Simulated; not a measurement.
O4+, 4 electrons, occupied as [He] 2s2. Method: non-relativistic Kohn-Sham, PBE, spin-polarised, spherical densities, point nucleus; computed with a radial shooting solver on a logarithmic mesh with Libxc functionals.

Local quantities along the radius. ELF = 1/(1 + alpha^2) is the electron localisation function; alpha = (tau - tau_W)/tau_unif compares the Pauli kinetic energy density with that of the uniform gas (summed over spins); s = |grad rho|/(2 (3 pi^2)^(1/3) rho^(4/3)) is the reduced gradient; r v_xc is r times the local exchange-correlation potential of spin up (hartree bohr).

r (bohr)	ELF	alpha	s	r v_xc
0.01031	1.000	5.406e-06	0.3996	-0.09814
0.01249	1.000	8.268e-06	0.4042	-0.1115
0.01525	1.000	0.00001299	0.4101	-0.1281
0.01863	1.000	0.00002065	0.4174	-0.1476
0.02275	1.000	0.00003330	0.4265	-0.1704
0.02757	1.000	0.00005354	0.4374	-0.1958
0.03367	1.000	0.00008961	0.4515	-0.2260
0.04113	1.000	0.0001539	0.4693	-0.2601
0.04983	1.000	0.0002664	0.4910	-0.2961
0.06086	1.000	0.0004898	0.5199	-0.3365
0.07434	1.000	0.0009438	0.5575	-0.3784
0.09007	1.000	0.001870	0.6049	-0.4181
0.11	1.000	0.004086	0.6711	-0.4559
0.1344	1.000	0.009740	0.7619	-0.4856
0.1641	0.999	0.02586	0.8896	-0.5018
0.1989	0.994	0.07468	1.063	-0.4994
0.2429	0.936	0.2605	1.312	-0.4775
0.2967	0.490	1.020	1.599	-0.4511
0.3595	0.081	3.378	1.652	-0.4457
0.4391	0.033	5.389	0.9978	-0.3528
0.5363	0.154	2.340	0.3685	-0.4250
0.6498	0.784	0.5243	0.3883	-0.5645
0.7936	0.991	0.09408	0.6507	-0.6341
0.9694	1.000	0.01652	1.013	-0.6176
1.184	1.000	0.002767	1.544	-0.5369
1.435	1.000	0.0004469	2.396	-0.4617
1.752	1.000	0.00005554	4.114	-0.4251
2.14	1.000	5.354e-06	7.994	-0.3404
2.593	1.000	4.192e-07	17.49	-0.2102
3.167	1.000	1.975e-08	47.51	-0.09845

On this mesh the ELF has minima near r = 0.44 bohr, which separate the shells.

Run time: the run behind this took 0.09 s of wall time on one thread (processor not recorded).
